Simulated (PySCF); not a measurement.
## MS cations for M along the halogens

CCSD(T) with double-zeta basis sets in PySCF, for the lowest determinant that a PBE0 search found; no spin–orbit coupling. De refers to high-spin ground-configuration atoms (the charge goes to the atom of lower measured ionisation energy or higher electron affinity, which is not always the lowest computed limit).

```csv
M,basis,"reference, frozen orbitals",charged atom,state (unpaired electrons),Re (Å),ωe (cm⁻¹),De (eV)
F,jorge-DZP-DKH,"UHF, 6",S+,triplet (π ↑↑),1.567,929,2.56
I,cc-pV(D+d)Z/cc-pVDZ-PP,"UHF, 9",S+,triplet (π ↑↑),2.273,436,2.76
At,def2-SVP,"UHF, 9",At+,triplet (π ↑↑),2.395,381,n/a
```

The shortest bond is that of SF⁺ (1.567 Å), the longest that of AtS⁺ (2.395 Å).

The rows differ in basis set, which adds steps of its own.

Down a group the atoms grow and get heavier, so bonds lengthen and wavenumbers fall; this series shows no clear exception.

Correlated steps freeze the inner cores (6 to 9 orbitals); shallow outer-core shells are correlated. Correlated levels converge slowly with the basis: in double zeta they bind strong bonds too weakly, by up to about 1 eV, and carry superposition errors of some tenths. These are scalar-relativistic numbers at best; spin–orbit coupling would shift them, the dissociation energy most. For an ion De counts to the pair picked by the measured ionisation energies or electron affinities, which need not be the lowest pair at this level. The CCSD T1 diagnostic is raised in AtS⁺, a sign that a single reference may not be enough there. States were picked by a PBE0 search and need not be the measured ground states.
